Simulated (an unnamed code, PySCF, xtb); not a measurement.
Gas-phase reaction R1 + R2 → P1, each structure at its B3LYP-D3(BJ)/def2-TZVP stationary point, reached from a drawn start (curvature not checked).
R1: H2O3S (SMILES O=S(O)O), charge 0, multiplicity 1.
P1, H4O4S (SMILES O.O=S(O)O) (charge 0, multiplicity 1):
```tsv
atom	x (Å)	y (Å)	z (Å)
O	-0.4589	0.6543	1.3222
S	-0.8871	1.3409	-0.0629
O	0.2308	1.1422	-0.9968
O	-2.0619	0.3313	-0.5746
H	0.1720	-0.0954	1.1474
H	-1.6611	-0.4613	-0.9724
O	1.2379	-1.1193	0.1956
H	2.1384	-1.3633	0.4324
H	1.2897	-0.4292	-0.4910
```
R2, H2O (SMILES O) (charge 0, multiplicity 1):
```json
[
 {"atom": "O", "x (Å)": "0.0000", "y (Å)": "0.0000", "z (Å)": "0.3896"},
 {"atom": "H", "x (Å)": "0.0000", "y (Å)": "0.7650", "z (Å)": "-0.1949"},
 {"atom": "H", "x (Å)": "0.0000", "y (Å)": "-0.7650", "z (Å)": "-0.1949"}
]
```

```tsv
level	reaction energy (kcal/mol)	minus MP2/CBS(aug-cc-pV(T+d)Z, aug-cc-pV(Q+d)Z) + ΔCCSD(T)/aug-cc-pV(T+d)Z
GFN2-xTB	-10.95	0.73
PBE/def2-TZVPPD	-10.53	1.15
PBE-D4/def2-TZVPPD	-11.79	-0.11
BLYP/def2-TZVPPD	-8.30	3.38
BLYP-D3(BJ)/def2-TZVPPD	-10.83	0.85
r2SCAN-D3(BJ)/def2-TZVPPD	-12.13	-0.46
r2SCAN-D4/def2-TZVPPD	-12.09	-0.41
B3LYP/def2-TZVPPD	-9.54	2.14
B3LYP-D3(BJ)/def2-TZVPPD	-11.60	0.07
PBE0-D4/def2-TZVPPD	-11.92	-0.24
M06-2X/def2-TZVPPD	-12.30	-0.62
CAM-B3LYP-D3(BJ)/def2-TZVPPD	-12.38	-0.70
wB97M-V/def2-TZVPPD	-11.44	0.23
B2PLYP-D4/def2-TZVPPD	-11.25	0.42
MP2/aug-cc-pV(T+d)Z	-11.71	-0.04
MP2/aug-cc-pV(Q+d)Z	-11.59	0.09
CCSD/aug-cc-pV(T+d)Z	-11.11	0.56
CCSD(T)/aug-cc-pV(D+d)Z	-11.57	0.11
CCSD(T)/aug-cc-pV(T+d)Z	-11.83	-0.15
MP2/CBS(aug-cc-pV(T+d)Z, aug-cc-pV(Q+d)Z) + ΔCCSD(T)/aug-cc-pV(T+d)Z	-11.68	0.00
```

 The comparison column counts from a level with limits of its own.

P less R. No zero-point or thermal terms. One arrangement of each flexible species, with no search for the lowest. No counterpoise correction.

Frozen-core correlation throughout. CBS: X⁻³ extrapolation of the correlation energy, Hartree–Fock from the larger set.

Programs: the unnamed code with Gaussian orbitals; PySCF for M06-2X and the D3/D4 terms; xtb for the GFN methods. All values are computed, each at the level named.
